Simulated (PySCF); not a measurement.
## A small calculation by hand: oscillator strength and radiative lifetime

Ga2(mu-NH2)2(Cl)4 (Cl₄Ga₂H₄N₂), SMILES [NH2][Ga]([Cl])[Cl].[NH2][Ga]([Cl])[Cl] (of the two monomers; the molecule is their bridged dimer), neutral, multiplicity 1.

The structure is a stationary point at B3LYP-D3(BJ)/def2-SVP. The isomer is the one that the SMILES or the coordinates give; other isomers of the formula were not compared. One conformer was computed; it need not be the lowest.

TDA-ωB97X/def2-SVPD (PySCF 2.14.0) puts the first singlet state with f over 0.02 at 7.46 eV (vertical), with the transition dipole (0.000, 0.795, 0.000) in atomic units.

Task: Find the oscillator strength, the wavelength and the radiative lifetime that this transition would have in vacuum if emission retraced absorption.

Result: 
|μ|² = 0.6320 au, so |μ| = 2.02 D. ΔE = 7.46/27.211 = 0.2741 hartree. f = (2/3) ΔE |μ|² = 0.116 (the program prints 0.116).
λ = 1239.84/7.46 = 166 nm; ν = 60169 cm⁻¹.
Einstein's coefficient A = 0.6670 ν² f s⁻¹ (ν in cm⁻¹) = 2.8e8 s⁻¹, so τ = 1/A = 3.6 ns. This state is S3; the lower singlets have f = 0.000, 0.000. The figure is the radiative limit of this one transition; relaxation, internal conversion, crossing to triplets and a medium change what is measured.
